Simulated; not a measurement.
`Cl[SiH2]C[SiH2]Cl` + `C[SiH2]O[SiH2]F` → `F[SiH2]O[SiH2]Cl` + `C[SiH2]C[SiH2]Cl`  (redistribution)

Gas-phase electronic energies from the program, PBE0-D4/def2-TZVP geometries. CCSD(T)/CBS adds triple-zeta CCSD(T) − MP2 to the extrapolated MP2 energy (def2 sets, frozen cores). DFT in def2-TZVPP. B3LYP here is the variant with VWN-RPA as its local correlation; programs differ in this. Each species was taken in one conformer, which may not be the lowest.

`Cl[SiH2]C[SiH2]Cl`:

Cartesian coordinates in Å:
```
Cl -0.514 2.522 -2.120
Si 0.513 1.098 -1.047
C -0.673 0.133 0.015
Si 0.099 -1.217 1.036
Cl -1.352 -2.171 2.139
H 1.517 1.803 -0.215
H 1.196 0.213 -2.019
H -1.184 0.830 0.688
H -1.434 -0.314 -0.634
H 1.091 -0.664 1.987
H 0.743 -2.234 0.170
```

`C[SiH2]O[SiH2]F`:

Z-matrix (Å, degrees):
```
C
Si 1 1.856
H 1 1.093 2 110.4
H 1 1.092 2 110.9 3 119.9
H 1 1.093 2 110.8 3 -119.9
O 2 1.648 1 110.3 3 -179.8
H 2 1.489 1 110.6 3 59.9
H 2 1.485 1 111.2 3 -61.4
Si 6 1.614 2 146.6 1 -76.7
F 9 1.597 6 109.5 2 56.0
H 9 1.480 6 110.8 2 -61.6
H 9 1.477 6 108.9 2 173.5
```

`F[SiH2]O[SiH2]Cl`:

```xyz
9

F    -1.025    1.481   -1.624
Si    0.108    1.485   -0.505
O     0.526   -0.047   -0.165
Si    0.095   -1.502    0.420
Cl   -1.368   -1.279    1.837
H    -0.449    2.145    0.693
H     1.292    2.169   -1.059
H    -0.452   -2.339   -0.666
H     1.272   -2.113    1.068
```

`C[SiH2]C[SiH2]Cl`:

Z-matrix (Å, degrees):
```
C
Si 1 1.869
H 1 1.093 2 110.8
H 1 1.092 2 110.8 3 -120.0
H 1 1.093 2 110.8 3 120.0
C 2 1.879 1 111.3 3 -60.0
H 2 1.490 1 110.0 3 179.2
H 2 1.490 1 110.0 3 60.8
Si 6 1.854 2 114.7 1 179.8
H 6 1.096 2 108.8 1 -58.5
H 6 1.096 2 108.9 1 58.1
Cl 9 2.064 6 110.4 2 179.9
H 9 1.483 6 111.2 2 61.3
H 9 1.483 6 111.2 2 -61.5
```

```json
{"level": "PBE-D4", "ΔE (kcal/mol)": "-0.7", "difference from CCSD(T)/CBS": "0.1"}
{"level": "r2SCAN-D4", "ΔE (kcal/mol)": "-0.7", "difference from CCSD(T)/CBS": "0.1"}
{"level": "B3LYP-D4", "ΔE (kcal/mol)": "-0.7", "difference from CCSD(T)/CBS": "0.1"}
{"level": "ωB97M-V", "ΔE (kcal/mol)": "-0.7", "difference from CCSD(T)/CBS": "0.1"}
{"level": "PBE", "ΔE (kcal/mol)": "-0.6", "difference from CCSD(T)/CBS": "0.2"}
{"level": "r2SCAN", "ΔE (kcal/mol)": "-0.6", "difference from CCSD(T)/CBS": "0.2"}
{"level": "HF/def2-TZVPP", "ΔE (kcal/mol)": "-0.4", "difference from CCSD(T)/CBS": "0.4"}
{"level": "SCS-MP2/def2-TZVPP", "ΔE (kcal/mol)": "-0.7", "difference from CCSD(T)/CBS": "0.1"}
{"level": "CCSD/def2-TZVPP", "ΔE (kcal/mol)": "-0.7", "difference from CCSD(T)/CBS": "0.1"}
{"level": "SCS-MP2/def2-QZVPP", "ΔE (kcal/mol)": "-0.7", "difference from CCSD(T)/CBS": "0.1"}
{"level": "CCSD(T)/CBS", "ΔE (kcal/mol)": "-0.8", "difference from CCSD(T)/CBS": "0"}
```

Largest T1 diagnostic among the species: 0.011.

CCSD(T)/CBS has its own doubt, a few kJ/mol and more with outer-core shells, so smaller differences from it don't rank the levels.

Wall-clock times of runs on species here (9 to 14 atoms): PBE-D4/def2-TZVPP single point (4 runs), 3.6 to 7 s each on 2 to 4 threads, plus one NVIDIA H100 GPU for one of the runs; B3LYP-D4/def2-TZVPP single point (4 runs), 4.2 to 18 s each on 2 to 4 threads, plus one NVIDIA H100 GPU for one of the runs; B97M-V/def2-TZVPP single point (3 runs), 12 to 21 s each on 2 to 4 threads; MP2/def2-QZVPP single point (4 runs), 4.3 to 42 s each on 2 to 4 threads, plus one NVIDIA H100 GPU for 2 of the runs; PBE0-D4/def2-TZVP relaxation (4 runs), 13 s to 4 min each on 2 to 4 threads, plus one NVIDIA H100 GPU for 2 of the runs; PBE0-D4/def2-TZVP vibrational analysis (3 runs), 90 s to 4.7 min each on 2 to 4 threads, plus one NVIDIA H100 GPU for one of the runs. They ran on AMD EPYC 7R13 or Arm Neoverse N1 (where recorded). Some hosts and some GPUs were shared, and the program was a development build.
